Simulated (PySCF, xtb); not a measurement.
Al(H)(Cl)2(MeCN) (C2H4AlCl2N), SMILES CC#N.[Cl][AlH][Cl] (of its parts, which are bonded in the computed structure), neutral, multiplicity 1.

Harmonic wavenumbers (cm⁻¹) from GFN2-xTB (xtb) at its own minimum, in rising order: 20, 28, 44, 114, 138, 174, 284, 371, 377, 447, 526, 555, 615, 981, 983, 1020, 1353, 1384, 1386, 1889, 2381, 3011, 3012, 3015.

### Question
What does PBE-D3(BJ)/def2-SVP (PySCF) give at its own minimum? (The exact figures need the calculation; the answer reports its results.)

### Answer
13, 40, 59, 137, 184, 207, 329, 402, 403, 451, 534, 596, 658, 975, 991, 992, 1327, 1375, 1376, 1909, 2357, 2987, 3088, 3089. Paired by order, the mean absolute difference is 27 cm⁻¹ and the zero-point energies are 34.5 and 35.0 kcal/mol.
